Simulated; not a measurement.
**Nudged elastic band run: CH$_{5}$AsO**

The input (input.yaml):

```yaml
crystal:
  periodic: [false, false, false]
  atoms:
    - { symbol: C, position_ang: [-0.425662, 0.879827, -0.216222] }
    - { symbol: O, position_ang: [-0.777487, -0.144165, 0.669048] }
    - { symbol: As, position_ang: [0.256727, -1.602216, 0.776877] }
    - { symbol: H, position_ang: [-0.405154, 0.5352, -1.2688] }
    - { symbol: H, position_ang: [0.567463, 1.311823, 0.016348] }
    - { symbol: H, position_ang: [-1.178373, 1.67965, -0.130085] }
    - { symbol: H, position_ang: [1.617681, -0.881878, 0.83235] }
    - { symbol: H, position_ang: [0.436906, -1.83534, -0.735415] }
basis:
  gaussian: { orbitals: def2-SVP }
hamiltonian:
  xc: pbe0
neb:
  order_check: false
  images: 5
  f_tol: 0.05
  max_iterations: 60
  spring: { min: 2.0, max: 10.0 }
  final_atoms:
    - { symbol: C, position_ang: [-0.4870873, 1.03492608, -0.30283823] }
    - { symbol: O, position_ang: [-0.3322126, -0.04862701, 0.57058821] }
    - { symbol: As, position_ang: [1.14900179, -1.05513285, 0.33898224] }
    - { symbol: H, position_ang: [-0.77403675, 0.71972254, -1.32545018] }
    - { symbol: H, position_ang: [0.42438885, 1.65907539, -0.3847027] }
    - { symbol: H, position_ang: [-1.29659108, 1.66965191, 0.09065254] }
    - { symbol: H, position_ang: [0.85870148, -1.9213518, 1.55952088] }
    - { symbol: H, position_ang: [0.54993661, -2.11536326, -0.60265176] }
  initial_path:
    images:
      - { positions_ang: [[-0.425662, 0.879827, -0.216222], [-0.777487, -0.144165, 0.669048], [0.256727, -1.602216, 0.776877], [-0.405154, 0.5352, -1.2688], [0.567463, 1.311823, 0.016348], [-1.178373, 1.67965, -0.130085], [1.617681, -0.881878, 0.83235], [0.436906, -1.83534, -0.735415]] }
      - { positions_ang: [[-0.42166242, 0.87898292, -0.22978314], [-0.72483767, -0.14141303, 0.6670825], [0.40016168, -1.5326817, 0.63979417], [-0.47858729, 0.55185724, -1.27866078], [0.56063873, 1.32650571, -0.06559989], [-1.18671073, 1.69506316, -0.09053621], [1.60372317, -0.92649579, 1.10974248], [0.33937552, -1.90891751, -0.80793814]] }
      - { positions_ang: [[-0.41766283, 0.87813884, -0.24334429], [-0.67218834, -0.13866106, 0.665117], [0.54359636, -1.4631474, 0.50271134], [-0.55202058, 0.56851447, -1.28852156], [0.55381445, 1.34118842, -0.14754777], [-1.19504845, 1.71047631, -0.05098742], [1.58976535, -0.97111358, 1.38713497], [0.24184505, -1.98249501, -0.88046127]] }
      - { positions_ang: [[-0.41366325, 0.87729476, -0.25690543], [-0.61953901, -0.13590909, 0.66315149], [0.68703104, -1.3936131, 0.36562851], [-0.62545387, 0.58517171, -1.29838233], [0.54699018, 1.35587114, -0.22949566], [-1.20338618, 1.72588947, -0.01143863], [1.57580752, -1.01573138, 1.66452745], [0.14431457, -2.05607252, -0.95298441]] }
      - { positions_ang: [[-0.43813793, 0.92983854, -0.27221636], [-0.52376354, -0.10681506, 0.63229707], [0.84102129, -1.28078635, 0.35674642], [-0.6749815, 0.63002199, -1.30740495], [0.50612307, 1.45693922, -0.28123134], [-1.23445448, 1.70714362, 0.02259176], [1.33677218, -1.31760485, 1.62952526], [0.27952192, -2.0758361, -0.83620686]] }
      - { positions_ang: [[-0.46261262, 0.98238231, -0.28752729], [-0.42798807, -0.07772104, 0.60144264], [0.99501154, -1.1679596, 0.34786433], [-0.72450912, 0.67487226, -1.31642756], [0.46525596, 1.55800731, -0.33296702], [-1.26552278, 1.68839776, 0.05662215], [1.09773683, -1.61947832, 1.59452307], [0.41472927, -2.09559968, -0.71942931]] }
      - { positions_ang: [[-0.4870873, 1.03492608, -0.30283823], [-0.3322126, -0.04862701, 0.57058821], [1.14900179, -1.05513285, 0.33898224], [-0.77403675, 0.71972254, -1.32545018], [0.42438885, 1.65907539, -0.3847027], [-1.29659108, 1.66965191, 0.09065254], [0.85870148, -1.9213518, 1.55952088], [0.54993661, -2.11536326, -0.60265176]] }
```

Command:

```bash
$ dft run input.yaml --threads 1 --pin off --max-ram 2048MiB --backend cpu --events-out ev --progress --plain --runs-dir out
```

Output, in part (warnings, iteration lines, the closing report on the highest movable image, with atoms numbered from 0):

```
NEB end point (image 0): max|allowed force component| = 9.261e-3 eV/Å (the criterion of neb.relax_end_points is 1.000e-2)
NEB end point (image 6): max|allowed force component| = 7.696e-3 eV/Å (the criterion of neb.relax_end_points is 1.000e-2)
NEB iter   1: max|band force component| = 5.732e0 eV/Å  barrier→ = 3.4730 eV  barrier← = 3.3829 eV  Δτ_max = 0.2000 Å  (176 SCF iters)
NEB iter   2: max|band force component| = 1.747e0 eV/Å  barrier→ = 2.6955 eV  barrier← = 2.6054 eV  Δτ_max = 0.2000 Å  (144 SCF iters)
NEB iter   3: max|band force component| = 7.156e-1 eV/Å  barrier→ = 2.4383 eV  barrier← = 2.3481 eV  Δτ_max = 0.1089 Å  (142 SCF iters)
NEB iter   4: max|band force component| = 4.321e-1 eV/Å  barrier→ = 2.3941 eV  barrier← = 2.3039 eV  CI = image 3  Δτ_max = 0.0652 Å  (137 SCF iters)
NEB iter   5: max|band force component| = 1.223e-1 eV/Å  barrier→ = 2.3887 eV  barrier← = 2.2985 eV  CI = image 3  Δτ_max = 0.0769 Å  (135 SCF iters)
NEB iter   6: max|band force component| = 1.124e-1 eV/Å  barrier→ = 2.3849 eV  barrier← = 2.2947 eV  CI = image 3  Δτ_max = 0.0285 Å  (138 SCF iters)
NEB iter   7: max|band force component| = 5.799e-2 eV/Å  barrier→ = 2.3843 eV  barrier← = 2.2941 eV  CI = image 3  Δτ_max = 0.0285 Å  (143 SCF iters)
NEB iter   8: max|band force component| = 4.088e-2 eV/Å  barrier→ = 2.3837 eV  barrier← = 2.2936 eV  CI = image 3  Δτ_max = 0.0038 Å  (241 SCF iters)
NEB iter   9: max|band force component| = 6.057e-2 eV/Å  barrier→ = 2.3836 eV  barrier← = 2.2934 eV  CI = image 3  Δτ_max = 0.0019 Å  (24 SCF iters)
NEB iter  10: max|band force component| = 6.771e-2 eV/Å  barrier→ = 2.3836 eV  barrier← = 2.2934 eV  CI = image 3  Δτ_max = 0.0019 Å  (97 SCF iters)
NEB iter  11: max|band force component| = 6.840e-2 eV/Å  barrier→ = 2.3835 eV  barrier← = 2.2933 eV  CI = image 3  Δτ_max = 0.0038 Å  (98 SCF iters)
NEB iter  12: max|band force component| = 7.398e-2 eV/Å  barrier→ = 2.3834 eV  barrier← = 2.2932 eV  CI = image 3  Δτ_max = 0.0075 Å  (111 SCF iters)
NEB iter  13: max|band force component| = 7.026e-2 eV/Å  barrier→ = 2.3833 eV  barrier← = 2.2931 eV  CI = image 3  Δτ_max = 0.0151 Å  (113 SCF iters)
NEB iter  14: max|band force component| = 6.982e-2 eV/Å  barrier→ = 2.3831 eV  barrier← = 2.2930 eV  CI = image 3  Δτ_max = 0.0195 Å  (138 SCF iters)
NEB iter  15: max|band force component| = 2.404e-2 eV/Å  barrier→ = 2.3831 eV  barrier← = 2.2929 eV  CI = image 3  Δτ_max = 0.0000 Å  (269 SCF iters)
Total energy: -63983.02145723 eV, -2351.3326693038 hartree
Atom 0 at    -0.482286     1.043756    -0.286524 Å, force    -0.012131     0.007775    -0.000446 eV/Å
Atom 1 at    -0.646986    -0.088974     0.541039 Å, force     0.014724    -0.004435    -0.007786 eV/Å
Atom 2 at     0.570347    -1.374071     0.419483 Å, force    -0.000666     0.004172     0.002356 eV/Å
Atom 3 at    -0.515197     0.785883    -1.359223 Å, force     0.001556    -0.001417     0.002040 eV/Å
Atom 4 at     0.465302     1.573315    -0.087329 Å, force    -0.000434    -0.001303     0.001925 eV/Å
Atom 5 at    -1.321518     1.720435    -0.059375 Å, force     0.002807    -0.002462     0.000484 eV/Å
Atom 6 at     1.719603    -1.275953     1.335312 Å, force    -0.004171    -0.001709    -0.001371 eV/Å
Atom 7 at     0.302836    -2.441489    -0.559282 Å, force    -0.001685    -0.000622     0.002797 eV/Å
Dipole moment:     0.219022     0.042204    -0.191361 e Å
```

The forces met the threshold. The band force fell under the threshold earlier too, but the program's further tests of the path sent the band on. Neighbouring images differ by up to 1.3 eV, so the band resolves the path poorly. Another band between the same ends (5 images) ends at a top of the same energy, where a vibrational analysis finds 1 clearly imaginary mode.

Final band (atoms are numbered from 1 in the order of the input):

```json
{"image": "0", "path coordinate (Å)": "0.00", "energy (eV)": "0.00", "height of As3 over the plane of its neighbours (Å)": "-0.85"}
{"image": "1", "path coordinate (Å)": "0.81", "energy (eV)": "0.43", "height of As3 over the plane of its neighbours (Å)": "-0.63"}
{"image": "2", "path coordinate (Å)": "1.15", "energy (eV)": "1.68", "height of As3 over the plane of its neighbours (Å)": "-0.28"}
{"image": "3", "path coordinate (Å)": "1.41", "energy (eV)": "2.38", "height of As3 over the plane of its neighbours (Å)": "0.01"}
{"image": "4", "path coordinate (Å)": "1.71", "energy (eV)": "1.52", "height of As3 over the plane of its neighbours (Å)": "0.36"}
{"image": "5", "path coordinate (Å)": "2.15", "energy (eV)": "0.28", "height of As3 over the plane of its neighbours (Å)": "0.74"}
{"image": "6", "path coordinate (Å)": "3.28", "energy (eV)": "0.09", "height of As3 over the plane of its neighbours (Å)": "0.86"}
```

Time of the run: 3.9 min on 1 thread of Arm Neoverse V1, with other jobs on the host, peak memory 0.17 GiB.
